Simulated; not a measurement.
Input (PBE0/def2-TZVP):

Input:
```yaml
crystal:
  periodic: [false, false, false]
  atoms:
    - {symbol: Zr, position_ang: [-0.00000000, -0.00000000, -0.34298148]}
    - {symbol: F, position_ang: [0.00000000, 0.00000000, 1.52436215]}
basis:
  gaussian:
    orbitals: def2-TZVP
hamiltonian:
  xc: {name: PBE0}
magnetization: {spin_polarized: true, initial_magnetization: 1}
relax: {f_tol: 0.003, max_steps: 100}
```

End of the output:

```
relax step   1: F+E_penalty+E_count = -3994.40682049 eV  Δ(F+E_penalty+E_count) = +0.000e0 eV  max|allowed force component| = 2.767e-1 eV/Å  Δτ_max = 0.0000 Å  (263 SCF iters, accepted)
these checks for a lower state are left out or cut short: starts, cluster_reference, orbital_swaps, neighbouring_geometries, increment
integrals: 0.01 GiB planned
555 factors; their error is unknown
mean field: 0.20 GiB planned
mean field evaluation 64: about -3994.4082 eV, gradient 7.4e-2 eV
mean field -3994.40817835 eV, -146.7917930474 hartree, gradient 1.9e-6 eV, S^2 1.205374; 0 other end points of the search recorded, 0 dependent functions left out
the calculation of the forces begins
reference -3994.40820636 eV, -146.7917940767 hartree; 11, 10 occupied and 60, 61 virtual orbitals, 555 factors
relax step   2: F+E_penalty+E_count = -3994.40817835 eV  Δ(F+E_penalty+E_count) = -1.358e-3 eV  max|allowed force component| = 5.637e-2 eV/Å  Δτ_max = 0.0041 Å  (63 SCF iters, accepted)
these checks for a lower state are left out or cut short: starts, cluster_reference, orbital_swaps, neighbouring_geometries, increment
integrals: 0.01 GiB planned
555 factors; their error is unknown
mean field: 0.20 GiB planned
mean field -3994.40823544 eV, -146.7917951452 hartree, gradient 5.0e-6 eV, S^2 1.204097; 0 other end points of the search recorded, 0 dependent functions left out
the calculation of the forces begins
reference -3994.40826344 eV, -146.7917961742 hartree; 11, 10 occupied and 60, 61 virtual orbitals, 555 factors
relax step   3: F+E_penalty+E_count = -3994.40823544 eV  Δ(F+E_penalty+E_count) = -5.708e-5 eV  max|allowed force component| = 6.250e-4 eV/Å  Δτ_max = 0.0010 Å  (63 SCF iters, accepted)
integrals: 0.01 GiB planned
555 factors; their error is unknown
mean field: 0.20 GiB planned
mean field evaluation 96: about -3994.3107 eV, gradient 1.9e-1 eV
mean field evaluation 128: about -3992.7241 eV, gradient 8.5e0 eV
mean field -3994.40823544 eV, -146.7917951452 hartree, gradient 5.0e-6 eV, S^2 1.204097; 9 other end points of the search recorded, 0 dependent functions left out
the calculation of the forces begins
reference -3994.40826344 eV, -146.7917961742 hartree; 11, 10 occupied and 60, 61 virtual orbitals, 555 factors
Total energy: -3994.40826344 eV, -146.7917961742 hartree
Atom 0 at     0.000000    -0.000000    -0.337902 Å, force     0.000000    -0.000000    -0.000625 eV/Å
Atom 1 at    -0.000000     0.000000     1.519282 Å, force    -0.000000     0.000000     0.000625 eV/Å
Dipole moment:     0.000000    -0.000000    -0.408185 e Å
```

The spin state was set by rule; other spins were not relaxed.

The determinant is spin-contaminated: <S^2> is 1.20 against 0.75 for a pure state.
